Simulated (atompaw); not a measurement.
**Pseudopotential generation for Te: PAW (atompaw), PBEsol, scalar-relativistic.**

atompaw 4.2.0.5 input, output lines left out:

```
Te 52
GGA-PBESOL scalarrelativistic loggrid 1500 logderivrange -5 5 251
5 5 4 0 0 0
5 0 1.5
5 1 4.5
0 0 0
c
c
c
c
v
c
c
c
v
c
v
2
1.80 1.80 1.45 1.35
y
-0.65
n
y
1.45
n
y
-0.95
n
custom polynom vanderbiltortho sinc
3 1 ultrasoft
1.50
1.50
1.80
1.80
1.80
1.00
```

All-electron outer shells of the reference configuration (PBEsol, scalar-relativistic, ld1.x):

| shell | level (eV) | outermost node (bohr) | outermost maximum (bohr) |
| --- | --- | --- | --- |
| 4s | -164.86 | 0.38 | 0.70 |
| 4p | -114.94 | 0.38 | 0.74 |
| 4d | -42.27 | 0.36 | 0.81 |
| 5s | -15.53 | 0.91 | 1.80 |
| 5p | -6.25 | 1.00 | 2.17 |

What the tests gave:

- Cutoffs needed: 50 Ry and 80 Ry (the cutoffs (Ry, on a coarse ladder) from which the occupation-weighted sum of valence levels, in a spherical-Bessel basis at the reference potential, stays within 10 and 1 mRy of its value at 400 Ry)
- Ghost test: ghost states, extra bound levels that the all-electron valence spectrum of the same l lacks: s at -177.8 eV, p at -120.8 eV; a true bound ghost makes a file unfit for plane-wave use (spherical-Bessel basis up to 400 Ry, 20 bohr box)
- Lowest eigenvalue of the overlap operator: 0.27 (d channel)
- Overlap eigenvalues printed by atompaw (projector basis): 1.07, 1.79, 6.91, 224, 4.26e+03, 6.51e+03
- Share of each valence orbital outside the PAW sphere: 5s 61 %, 5p 80 %, 4d 3 %

Generation and tests took about 5.7 s on one core of a shared server CPU.
